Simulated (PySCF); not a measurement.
Isomers of C2H6FPSi2.

All values: PBE0/pcSseg-1 (PySCF) at GFN2-xTB geometries, gas phase, one conformer each.

(1) Rank by LUMO energy, lowest first.
A. `[F:1][SiH2:2][C:3]#[C:4][SiH2:5][PH2:6]` with C4–Si5–P6–H 47° and -46°
B. `[CH:1]#[C:2][SiH2:3][PH:4][SiH2:5][F:6]` with C2–Si3–P4–Si5 47°, Si3–P4–Si5–F6 74°
C. `[CH:1]#[C:2][Si@:3]([F:4])([SiH3:5])[PH2:6]` with C2–Si3–P6–H 172° and 79°

(2) Rank by dipole moment, highest first.
A. `[CH:1]#[C:2][Si@:3]([F:4])([SiH3:5])[PH2:6]` with C2–Si3–P6–H 172° and 79°
B. `[F:1][SiH2:2][C:3]#[C:4][SiH2:5][PH2:6]` with C4–Si5–P6–H 47° and -46°
C. `[CH:1]#[C:2][SiH2:3][PH:4][SiH2:5][F:6]` with C2–Si3–P4–Si5 47°, Si3–P4–Si5–F6 74°
D. `[CH:1]#[C:2][Si@H:3]([F:4])[SiH2:5][PH2:6]` with C2–Si3–Si5–P6 -71°, Si3–Si5–P6–H 163° and 70°

Results:

(1) A (-1.29 eV), C (-1.14 eV), B (-0.60 eV).

(2) C (2.44 D), A (2.25 D), D (1.97 D), B (1.55 D).

All values together:

```csv
SMILES,μ (D),HOMO (eV),LUMO (eV),lowest IAO charge (e),highest IAO charge (e),lowest Hirshfeld charge (e),highest Hirshfeld charge (e)
C#C[Si@](F)([SiH3])P,2.25,-7.61,-1.14,-0.535 (F),+0.915 (Si),-0.209 (F),+0.333 (Si)
F[SiH2]C#C[SiH2]P,1.55,-7.64,-1.29,-0.538 (F),+1.115 (Si),-0.207 (F),+0.454 (Si)
C#C[SiH2]P[SiH2]F,2.44,-7.55,-0.60,-0.543 (F),+0.929 (Si),-0.211 (F),+0.372 (Si)
C#C[Si@H](F)[SiH2]P,1.97,-7.70,-1.32,-0.538 (F),+0.972 (Si),-0.207 (F),+0.373 (Si)
```

Conformers: `[CH:1]#[C:2][Si@:3]([F:4])([SiH3:5])[PH2:6]` with C2–Si3–P6–H 172° and 79°; `[F:1][SiH2:2][C:3]#[C:4][SiH2:5][PH2:6]` with C4–Si5–P6–H 47° and -46°; `[CH:1]#[C:2][SiH2:3][PH:4][SiH2:5][F:6]` with C2–Si3–P4–Si5 47°, Si3–P4–Si5–F6 74°; `[CH:1]#[C:2][Si@H:3]([F:4])[SiH2:5][PH2:6]` with C2–Si3–Si5–P6 -71°, Si3–Si5–P6–H 163° and 70°.

Cost: 4 timed runs behind this (PBE0/pcSseg-1 NMR shielding; inputs of 12 atoms) took 16 to 41 s of wall time each, on one thread of Arm Neoverse N1 or Intel Xeon Platinum 8488C. The hosts were shared, so the times are rough.
